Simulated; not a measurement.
The structure below was handed to an optimiser as a first guess. GeSe3, start arrangement: centred triangle, atoms in the order Se-Se-Se-Ge.

```xyz
4

Se     0.0000     0.0000     0.0000
Se     2.4378     0.0000     0.0000
Se    -1.2189     2.1112     0.0000
Ge    -1.2189    -2.1112     0.0000
```
Charge 0, spin multiplicity 1.

Level of theory: PBE-D3(BJ)/def2-TZVP, restricted as run.

After 5 energy evaluations the energy has fallen by 0.49 eV and the network of the start is kept, and the end is planar, 3 bonds (1 Ge with 1 neighbour, 2 Se with 1 neighbour, 1 Se with 3 neighbours). The end point (C2v): first-order saddle, 72i cm⁻¹. The lowest imaginary mode moves mainly Ge4, Se2, Se3, Se1. The symmetry of the start probably held the run here.
Pushed off the saddle, the structure relaxes by a further 1.17 eV and now the atoms rearrange to a network that is a cis-bent chain Se–Ge–Se–Se. No longer counted as bonds: Se1–Se2 (2.26 → 3.28 Å). Newly counted as bonds: Se2–Ge4 (3.87 → 2.24 Å). The end point (Cs): first-order saddle, 80i cm⁻¹. The lowest imaginary mode moves mainly Se1, Ge4, Se3.
Displaced along the imaginary mode, the structure relaxes by a further 1.66 eV and now the atoms rearrange to a network that is three-dimensional, 5 bonds (1 Ge with 3 neighbours, 2 Se with 2 neighbours, 1 Se with 3 neighbours). Newly counted as bonds: Se1–Se2 (3.28 → 2.39 Å), Se3–Ge4 (4.60 → 2.54 Å). The end point (Cs): minimum.

Final geometry:
```xyz
4

Se    -0.4136     0.2099    -1.2139
Se     1.7014    -0.5958    -0.4524
Se    -0.8723     1.4379     0.7819
Ge    -0.4016    -1.0601     0.9033
```

Another start of this set ends 0.084 eV lower at this level ([Ge]1[Se][Se][Se]1; C2v). The multiplicity was held at 1; other spin states were not compared, and one may lie lower. Bonds are judged by distance (1.2 times the sum of covalent radii, 1.32 for bridging hydrogen, 1.5 where pieces are held stiffly; atoms across a flat four-ring of two O, N, S or halogen bridges, and doubly bridged s-block atoms, are not joined).
